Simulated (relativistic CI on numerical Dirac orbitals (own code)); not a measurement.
# Rn34+: q coefficients and field-shift factors

These numbers are calculated, not measured: Dirac-Coulomb-Breit CI, orbitals from a KLI potential per configuration, derivatives by finite differences, unscaled Slater integrals, QED left out (own radial code, finite nucleus).

Configuration list (outside the closed core [Kr] 4d10): 4f6, 4f5 5s, 4f4 5s2. Levels of other configurations are missing.

With x = (α/α₀)² − 1 an excitation energy changes as ω = ω₀ + qx; K = 2q/ω₀ is the relative enhancement. Terms are leading LS components, so labels can repeat. The field-shift factor is F = δν/δ⟨r²⟩ for the transition from the lowest level.

Lowest level 4f6 5D_0.

```
    Level  ω₀ (cm⁻¹)  q (cm⁻¹)  F (GHz/fm²)
 4f6 5D_1    39253.0     65400         4.56
 4f6 7F_2    66991.9     99190         7.05
 4f6 7F_3    85395.5    112700         8.17
 4f6 5G_6    94559.3     69030         5.76
 4f6 7F_4    98340.8    118500         8.75
 4f6 7F_0   103031.1    120200         8.89
 4f6 7F_5   105350.5    114100         8.61
 4f6 7F_6   128999.5    122700         9.53
 4f6 7F_1   135743.4    139300         10.6
 4f6 3F_2   138278.5     88330         7.56
 4f6 3G_3   146477.8     97470         8.25
 4f6 5L_7   154730.9    118800         9.73
 4f6 3H_4   156000.2    106200         8.94
 4f6 7F_5   156045.1    118000         9.66
 4f6 5D_2   160853.3    141800         11.1
4f6 3M_10   170804.4    116700         9.96
 4f6 5L_8   172381.9    127400         10.6
 4f6 5L_6   174251.6    153600         12.1
 4f6 5D_3   175080.3    132200         10.8
 4f6 3H_5   175857.9    106400         9.29
 4f6 5H_4   177484.8    126800         10.5
 4f6 5G_2   183338.4    125400         10.5
 4f6 5L_9   183413.9    135200         11.2
```

At this charge energies of transitions that change n are usually good to better than 1 %, and those within a shell (Δn = 0) to a few per cent. Terms inside the open d or f shell come out 10 to 20 % too wide with unscaled integrals.

Question: Which transition from the lowest level has the largest |K|?

Answer: 4f6 5D_1 at 39253.0 cm⁻¹, K = 3.33.
